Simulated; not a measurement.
## Molecular dynamics of LiH$_{12}$ClO$_{6}$

The input (input.yaml):

```yaml
accuracy: low
crystal:
  lattice:
    - [6.073178, 0.0, 0.0]
    - [0.0, 6.073178, 0.0]
    - [0.0, 0.0, 6.073178]
  atoms:
    - { symbol: O, position: [0.79930755, 0.48238056, 0.17518017] }
    - { symbol: H, position: [0.77112845, 0.63927605, 0.14925037] }
    - { symbol: H, position: [0.95632154, 0.4747943, 0.21318771] }
    - { symbol: O, position: [0.44340509, 0.30768972, 0.93005764] }
    - { symbol: H, position: [0.54216853, 0.27594982, 0.8016015] }
    - { symbol: H, position: [0.5514138, 0.37410897, 1.03500799] }
    - { symbol: O, position: [0.9847974, 0.70223728, 0.79367528] }
    - { symbol: H, position: [0.88413401, 0.58814389, 0.73535527] }
    - { symbol: H, position: [0.99143641, 0.81475149, 0.67673673] }
    - { symbol: O, position: [0.59829285, 0.92824652, 0.18499933] }
    - { symbol: H, position: [0.52171902, 1.04345035, 0.10156389] }
    - { symbol: H, position: [0.7402123, 1.00382902, 0.23552516] }
    - { symbol: O, position: [0.0569937, 0.98278123, 0.41575073] }
    - { symbol: H, position: [0.16361819, 1.10421957, 0.40318756] }
    - { symbol: H, position: [0.14519342, 0.85008745, 0.38412714] }
    - { symbol: O, position: [0.75514319, 0.32229726, 0.6192452] }
    - { symbol: H, position: [0.68836488, 0.37621902, 0.48102122] }
    - { symbol: H, position: [0.85219601, 0.19998564, 0.57288438] }
    - { symbol: Li, position: [0.25090084, 0.52732942, 0.78973161] }
    - { symbol: Cl, position: [0.27375904, 0.48849796, 0.41418583] }
basis:
  ecutwfc: 420.0
kpoints:
  mp_grid: { grid: [1, 1, 1] }
hamiltonian:
  xc: pbe
scf:
  occupations: { method: fermi_dirac, width: 0.02 }
  lower_state_search: "off"
md:
  timestep: 0.5
  n_steps: 300
  ensemble: nvt_langevin
  temperature: 1500.0
  initial_velocities: maxwell_boltzmann
  seed: 462870
  friction: 0.02
```

Run as:

```bash
$ dft run input.yaml --threads 1 --pin off --max-ram 3072MiB --backend cpu --events-out ev --progress --plain --runs-dir out
```

It starts from a partly relaxed structure (largest force component 1.59 eV/Å).

Output, in part (step lines):

```
md step     0: t =     0.00 fs  T =  1425.0 K  F+E_penalty+E_count = -4885.05449796 eV  E_kin = 3.683910 eV  (8 SCF iters)
md step     1: t =     0.50 fs  T =  1419.6 K  F+E_penalty+E_count = -4884.91725789 eV  E_kin = 3.669872 eV  (8 SCF iters)
md step     2: t =     1.00 fs  T =  1335.2 K  F+E_penalty+E_count = -4884.65280943 eV  E_kin = 3.451670 eV  (8 SCF iters)
md step     3: t =     1.50 fs  T =  1196.6 K  F+E_penalty+E_count = -4884.33733839 eV  E_kin = 3.093351 eV  (8 SCF iters)
md step     4: t =     2.00 fs  T =  1191.1 K  F+E_penalty+E_count = -4884.04721668 eV  E_kin = 3.079283 eV  (8 SCF iters)
md step     5: t =     2.50 fs  T =  1151.1 K  F+E_penalty+E_count = -4883.85866402 eV  E_kin = 2.975744 eV  (6 SCF iters)
md step     6: t =     3.00 fs  T =  1091.7 K  F+E_penalty+E_count = -4883.79742313 eV  E_kin = 2.822308 eV  (7 SCF iters)
md step     7: t =     3.50 fs  T =  1071.4 K  F+E_penalty+E_count = -4883.83985270 eV  E_kin = 2.769794 eV  (7 SCF iters)
[... lines left out ...]
md step   299: t =   149.50 fs  T =  1461.0 K  F+E_penalty+E_count = -4881.13595536 eV  E_kin = 3.776953 eV  (7 SCF iters)
md step   300: t =   150.00 fs  T =  1355.2 K  F+E_penalty+E_count = -4881.06574529 eV  E_kin = 3.503472 eV  (8 SCF iters)
```

The steps, from the saved trajectory:

```tsv
time (fs)	T (K)	potential energy less start (eV)
0.0	1425	0.000
5.0	1334	0.829
10.0	1342	1.374
15.0	922	2.268
20.0	1194	1.684
25.0	1376	1.825
30.0	984	3.031
35.0	1263	2.501
40.0	1260	2.892
45.0	1346	2.876
50.0	1583	2.937
55.0	1518	2.792
60.0	1729	2.875
65.0	1812	2.901
70.0	1569	3.217
75.0	1205	3.596
80.0	970	4.065
85.0	1427	3.376
90.0	1459	3.405
95.0	1604	3.237
100.0	1589	3.526
105.0	1719	3.584
110.0	1650	3.859
115.0	1975	3.231
120.0	1724	3.370
125.0	1964	2.447
130.0	1405	3.709
135.0	1628	3.741
140.0	1862	3.596
145.0	1924	2.845
150.0	1355	3.989
```

All steps were run. A run of 0.15 ps of so small a system gives no equilibrium averages. Limits of this set-up: coarse k mesh, low accuracy level.

Mean squared displacements from the first frame to the last, about the centre of mass: O 0.78 Å², H 2.61 Å², Li 2.24 Å², Cl 1.05 Å².

Last frame:

```xyz
20
Lattice="6.0732 0.0000 0.0000 0.0000 6.0732 0.0000 0.0000 0.0000 6.0732" Properties=species:S:1:pos:R:3
O 4.423 2.000 0.854
H 3.411 2.088 1.029
H 4.623 1.106 0.657
O 2.632 2.239 5.126
H 2.674 3.021 4.473
H 2.626 2.913 5.984
O 6.240 4.252 5.536
H 6.633 5.002 5.141
H 5.463 4.123 6.220
O 3.995 5.686 -0.028
H 3.171 5.409 0.383
H 4.742 5.748 0.576
O -0.085 5.571 3.194
H -0.213 6.343 3.753
H 0.709 5.487 2.707
O 4.891 1.767 3.653
H 4.471 2.448 2.982
H 4.397 2.200 4.335
Li 0.233 2.974 4.139
Cl 2.176 3.931 2.709
```

The run took 6.3 min on 1 thread of Arm Neoverse V1, with other jobs on the host, peak memory 0.34 GiB.
